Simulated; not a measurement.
The numbers below are computed, except where a source is named.
A nucleus of charge 89.5 with 89 electrons, configuration [Rn] 6d1 7s2. Level of theory: scalar-relativistic Kohn-Sham, PBE, spin-polarised, spherical densities, point nucleus; open shells are filled with parallel spins first (spin-orbit coupling, left out, can overturn this in heavy ions) (a radial shooting solver on a logarithmic mesh with Libxc functionals).

Normalised radial functions P(r) = r R(r), r in bohr:

r	7s up
0.001246	0.0252
0.001997	0.0330
0.003227	0.0409
0.005215	0.0452
0.008428	0.0393
0.01351	0.0149
0.02184	-0.0303
0.03529	-0.0674
0.05703	-0.0308
0.09143	0.0754
0.1478	0.0517
0.2388	-0.1260
0.3859	0.0228
0.6236	0.1758
0.9998	-0.2066
1.616	-0.1637
2.611	0.4405
4.22	0.5419
6.765	0.1885
10.93	0.0160

7s up: eigenvalue -7.006 eV, 6 radial nodes at r = 0.0161, 0.0660, 0.169, 0.373, 0.801, 1.85 bohr, <r> = 3.96 bohr, 90 % of the charge inside 5.69 bohr.

The run behind this took 0.36 s (wall time) on one thread (processor not recorded).
